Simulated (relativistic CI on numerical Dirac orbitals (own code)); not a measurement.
## Energy levels of Db⁶⁴⁺

Method of calculation: Dirac-Coulomb-Breit CI, separate exchange-only KLI orbitals for each configuration, model QED, unscaled Slater integrals (own radial code, finite nucleus).

Configurations in the expansion (outside the closed core [Ar] 3d10): 4s2 4p6 4d5, 4s2 4p6 4d4 4f, 4s2 4p5 4d6, 4s2 4p5 4d5 4f, 4s 4p6 4d6, 4s 4p6 4d5 4f, 4s2 4p6 4d3 4f 5s, 4s2 4p6 4d4 5s, 4s2 4p6 4d4 5p, 4s2 4p6 4d4 5d, 4s2 4p5 4d5 5s, 4s2 4p6 4d4 5f, 4s2 4p6 4d3 5s 5p, 4p6 4d6 4f, 4s2 4p6 4d4 5g, 4s 4p6 4d4 4f 5s, 4s2 4p6 4d4 6s, 4p6 4d7, 4p5 4d8, 4p5 4d7 4f, 4s2 4p6 4d3 5s2, 4s2 4p6 4d2 4f 5s2, 4s2 4p5 4d3 4f 5s2, 4s 4p6 4d3 4f 5s2. Double excitations out of closed p, d and f shells are left out; levels of such configurations are missing from the list, as are those of other unlisted configurations, and high levels can miss mixing partners. These lack a partner that the ground configuration has and come out too high: 4s2 4p5 4d5 5s.

The lowest level is 4s2 4p6 4d5 2D_5/2, with 28 % of that term; Hund's rules for 4s2 4p6 4d5 give 6S with J = 5/2, of which the calculation keeps J, while another term leads.

| No. | Configuration | Term | J | E (eV) | % | Lifetime (s) | jj configuration (%) |
| --- | --- | --- | --- | --- | --- | --- | --- |
| 1 | 4s2 4p6 4d5 | 2D | 5/2 | 0.000 | 28 |  | 4d5/2 (99) |
| 2 | 4s2 4p6 4d5 | 6S | 5/2 | 103.592 | 28 | 6.03e-08 | 4d3/2^3 4d5/2^2 (99) |
| 3 | 4s2 4p6 4d5 | 4G | 7/2 | 110.993 | 29 | 1.39e-07 | 4d3/2^3 4d5/2^2 (99) |
| 4 | 4s2 4p6 4d5 | 2H | 11/2 | 111.959 | 47 |  | 4d3/2^3 4d5/2^2 (99) |
| 5 | 4s2 4p6 4d5 | 4D | 3/2 | 112.611 | 37 | 6.87e-08 | 4d3/2^3 4d5/2^2 (99) |
| 6 | 4s2 4p6 4d5 | 2G | 9/2 | 115.829 | 38 | 7.98e-05 | 4d3/2^3 4d5/2^2 (99) |
| 7 | 4s2 4p6 4d5 | 2D | 5/2 | 118.969 | 42 | 5.37e-06 | 4d3/2^3 4d5/2^2 (99) |
| 8 | 4s2 4p6 4d5 | 2F | 7/2 | 121.303 | 39 | 3.34e-06 | 4d3/2^3 4d5/2^2 (99) |
| 9 | 4s2 4p6 4d5 | 2S | 1/2 | 122.525 | 37 | 2.06e-05 | 4d3/2^3 4d5/2^2 (98) |
| 10 | 4s2 4p6 4d5 | 2D | 3/2 | 135.485 | 67 | 1.05e-06 | 4d3/2^3 4d5/2^2 (98) |
| 11 | 4s2 4p6 4d5 | 6S | 5/2 | 213.840 | 40 | 3.33e-08 | 4d3/2^2 4d5/2^3 (98) |
| 12 | 4s2 4p6 4d5 | 4D | 7/2 | 219.968 | 52 | 5.62e-08 | 4d3/2^2 4d5/2^3 (99) |
| 13 | 4s2 4p6 4d5 | 4G | 11/2 | 220.239 | 51 | 8.42e-08 | 4d3/2^2 4d5/2^3 (99) |
| 14 | 4s2 4p6 4d5 | 4G | 9/2 | 221.600 | 65 | 8.41e-08 | 4d3/2^2 4d5/2^3 (99) |
| 15 | 4s2 4p6 4d5 | 2I | 13/2 | 223.874 | 99 | 4.35e-07 | 4d3/2^2 4d5/2^3 (99) |
| 16 | 4s2 4p6 4d5 | 4D | 1/2 | 225.150 | 79 | 4.47e-08 | 4d3/2^2 4d5/2^3 (99) |
| 17 | 4s2 4p6 4d5 | 2F | 5/2 | 226.799 | 42 | 6.22e-08 | 4d3/2^2 4d5/2^3 (99) |
| 18 | 4s2 4p6 4d5 | 4P | 3/2 | 226.959 | 54 | 3.61e-08 | 4d3/2^2 4d5/2^3 (99) |
| 19 | 4s2 4p6 4d5 | 2H | 9/2 | 230.946 | 52 | 5.83e-08 | 4d3/2^2 4d5/2^3 (99) |
| 20 | 4s2 4p6 4d5 | 2G | 7/2 | 232.088 | 61 | 1.77e-07 | 4d3/2^2 4d5/2^3 (99) |
| 21 | 4s2 4p6 4d5 | 2D | 3/2 | 233.368 | 80 | 1.37e-07 | 4d3/2^2 4d5/2^3 (98) |
| 22 | 4s2 4p6 4d5 | 4F | 5/2 | 233.911 | 66 | 5.19e-08 | 4d3/2^2 4d5/2^3 (99) |
| 23 | 4s2 4p6 4d5 | 4P | 1/2 | 238.496 | 51 | 7.72e-08 | 4d3/2^2 4d5/2^3 (97) |
| 24 | 4s2 4p6 4d5 | 2G | 7/2 | 238.666 | 49 | 1.11e-07 | 4d3/2^2 4d5/2^3 (99) |
| 25 | 4s2 4p6 4d5 | 2G | 9/2 | 244.150 | 81 | 2.09e-07 | 4d3/2^2 4d5/2^3 (99) |
| 26 | 4s2 4p6 4d5 | 2P | 3/2 | 254.009 | 74 | 2.02e-07 | 4d3/2^2 4d5/2^3 (99) |
| 27 | 4s2 4p6 4d5 | 2D | 5/2 | 257.800 | 83 | 1.33e-07 | 4d3/2^2 4d5/2^3 (99) |
| 28 | 4s2 4p6 4d5 | 4P | 5/2 | 332.570 | 32 | 2.39e-08 | 4d3/2 4d5/2^4 (99) |
| 29 | 4s2 4p6 4d4 4f | 4G° | 5/2 | 335.338 | 29 | 9.24e-11 | 4d3/2^4 4f5/2 (99) |
| 30 | 4s2 4p6 4d5 | 2F | 7/2 | 339.138 | 28 | 3.42e-08 | 4d3/2 4d5/2^4 (99) |
| 31 | 4s2 4p6 4d5 | 2H | 11/2 | 340.191 | 52 | 4.54e-08 | 4d3/2 4d5/2^4 (99) |
| 32 | 4s2 4p6 4d5 | 4D | 3/2 | 341.209 | 33 | 2.76e-08 | 4d3/2 4d5/2^4 (99) |
| 33 | 4s2 4p6 4d5 | 2G | 9/2 | 344.503 | 46 | 4.80e-08 | 4d3/2 4d5/2^4 (99) |
| 34 | 4s2 4p6 4d5 | 2D | 5/2 | 347.875 | 53 | 4.51e-08 | 4d3/2 4d5/2^4 (99) |
| 35 | 4s2 4p6 4d5 | 2G | 7/2 | 350.005 | 46 | 4.74e-08 | 4d3/2 4d5/2^4 (99) |
| 36 | 4s2 4p6 4d5 | 2S | 1/2 | 353.595 | 40 | 4.73e-08 | 4d3/2 4d5/2^4 (98) |
| 37 | 4s2 4p6 4d5 | 2D | 3/2 | 366.029 | 73 | 4.06e-08 | 4d3/2 4d5/2^4 (99) |
| 38 | 4s2 4p6 4d4 4f | 2F° | 7/2 | 377.995 | 17 | 6.15e-12 | 4d3/2^4 4f7/2 (85) |
| 39 | 4s2 4p5 4d6 | 4G° | 11/2 | 398.901 | 44 | 3.55e-11 | 4p3/2^3 4d5/2^2 (98) |
| 40 | 4s2 4p5 4d6 | 2D° | 5/2 | 404.001 | 31 | 3.24e-11 | 4p3/2^3 4d5/2^2 (97) |
| 41 | 4s2 4p5 4d6 | 4F° | 9/2 | 406.870 | 39 | 3.21e-11 | 4p3/2^3 4d5/2^2 (98) |
| 42 | 4s2 4p5 4d6 | 4D° | 7/2 | 408.895 | 32 | 3.06e-12 | 4p3/2^3 4d5/2^2 (83) |
| 43 | 4s2 4p5 4d6 | 2P° | 1/2 | 413.537 | 42 | 3.34e-11 | 4p3/2^3 4d5/2^2 (97) |
| 44 | 4s2 4p5 4d6 | 4D° | 7/2 | 421.139 | 28 | 3.31e-12 | 4p3/2^3 4d5/2^2 (86) |
| 45 | 4s2 4p5 4d6 | 2D° | 5/2 | 421.174 | 18 | 1.56e-12 | 4p3/2^3 4d5/2^2 (62) |
| 46 | 4s2 4p5 4d6 | 2P° | 3/2 | 423.932 | 19 | 1.86e-12 | 4p3/2^3 4d5/2^2 (71) |
| 47 | 4s2 4p5 4d6 | 2P° | 3/2 | 428.423 | 36 | 3.00e-11 | 4p3/2^3 4d5/2^2 (96) |
| 48 | 4s2 4p6 4d4 4f | 6H° | 5/2 | 440.262 | 24 | 1.89e-11 | 4d3/2^3 4d5/2 4f5/2 (96) |
| 49 | 4s2 4p6 4d4 4f | 4G° | 7/2 | 441.944 | 25 | 8.18e-11 | 4d3/2^3 4d5/2 4f5/2 (98) |
| 50 | 4s2 4p6 4d4 4f | 4F° | 3/2 | 442.591 | 39 | 1.11e-10 | 4d3/2^3 4d5/2 4f5/2 (99) |
| 51 | 4s2 4p6 4d4 4f | 2I° | 11/2 | 443.445 | 29 | 9.19e-11 | 4d3/2^3 4d5/2 4f5/2 (99) |
| 52 | 4s2 4p6 4d4 4f | 4I° | 9/2 | 445.992 | 25 | 8.04e-11 | 4d3/2^3 4d5/2 4f5/2 (98) |
| 53 | 4s2 4p6 4d4 4f | 2G° | 7/2 | 449.262 | 24 | 5.23e-11 | 4d3/2^3 4d5/2 4f5/2 (98) |
| 54 | 4s2 4p6 4d4 4f | 2F° | 5/2 | 449.731 | 29 | 1.72e-10 | 4d3/2^3 4d5/2 4f5/2 (98) |
| 55 | 4s2 4p6 4d4 4f | 2K° | 13/2 | 449.986 | 29 | 5.67e-09 | 4d3/2^3 4d5/2 4f5/2 (98) |
| 56 | 4s2 4p6 4d4 4f | 2H° | 9/2 | 450.348 | 28 | 1.04e-10 | 4d3/2^3 4d5/2 4f5/2 (98) |
| 57 | 4s2 4p6 4d4 4f | 2D° | 3/2 | 453.182 | 24 | 3.53e-11 | 4d3/2^3 4d5/2 4f5/2 (97) |
| 58 | 4s2 4p6 4d4 4f | 4P° | 1/2 | 454.739 | 29 | 4.28e-10 | 4d3/2^3 4d5/2 4f5/2 (97) |
| 59 | 4s2 4p6 4d4 4f | 2G° | 7/2 | 456.920 | 24 | 4.80e-11 | 4d3/2^3 4d5/2 4f5/2 (97) |
| 60 | 4s2 4p6 4d5 | 2D | 5/2 | 457.205 | 33 | 2.18e-08 | 4d5/2^5 (99) |
| 61 | 4s2 4p6 4d4 4f | 2H° | 9/2 | 460.267 | 23 | 2.93e-10 | 4d3/2^3 4d5/2 4f5/2 (95) |
| 62 | 4s2 4p6 4d4 4f | 4G° | 5/2 | 462.562 | 27 | 6.03e-11 | 4d3/2^3 4d5/2 4f5/2 (97) |
| 63 | 4s2 4p6 4d4 4f | 2I° | 11/2 | 463.474 | 24 | 1.69e-09 | 4d3/2^3 4d5/2 4f5/2 (96) |
| 64 | 4s2 4p6 4d4 4f | 4F° | 3/2 | 464.432 | 33 | 6.36e-10 | 4d3/2^3 4d5/2 4f5/2 (97) |
| 65 | 4s2 4p6 4d4 4f | 4D° | 1/2 | 465.403 | 46 | 6.97e-11 | 4d3/2^3 4d5/2 4f5/2 (96) |
| 66 | 4s2 4p6 4d4 4f | 4G° | 9/2 | 477.167 | 23 | 9.22e-11 | 4d3/2^3 4d5/2 4f7/2 (97) |
| 67 | 4s2 4p6 4d4 4f | 2D° | 5/2 | 481.654 | 17 | 1.01e-11 | 4d3/2^3 4d5/2 4f7/2 (90) |
| 68 | 4s2 4p6 4d4 4f | 4D° | 7/2 | 482.986 | 20 | 9.55e-12 | 4d3/2^3 4d5/2 4f7/2 (92) |
| 69 | 4s2 4p6 4d4 4f | 2K° | 15/2 | 486.317 | 30 | 1.21e-08 | 4d3/2^3 4d5/2 4f7/2 (98) |
| 70 | 4s2 4p6 4d4 4f | 2H° | 11/2 | 486.900 | 28 | 1.33e-11 | 4d3/2^3 4d5/2 4f7/2 (94) |

Energies count from the lowest computed level; ° marks odd parity; lifetimes are radiative, by E1, M1, E2, M2, E3 decay to levels of this space only; some are left blank where a channel outside the calculation adds to the decay or the decay crosses a small, uncertain gap. Filled j subshells are mostly left out of the jj labels.

The mean weight of the leading LS term, summed over parents, in these 70 levels is 41 %, and that of the leading jj configuration (from the same eigenvectors) 97 %, so jj coupling describes them better and the LS labels are nominal.

At this charge energies of transitions that change n are usually good to better than 1 %, and those within a shell (Δn = 0) to a few per cent.

LS names give the leading component of a level, which can be under half, so a name can repeat, a term be missing and a line seem to break the LS rules.

Run time: the run behind this took 22 s of wall time on one thread of Arm Neoverse N1. The host was shared with other jobs.
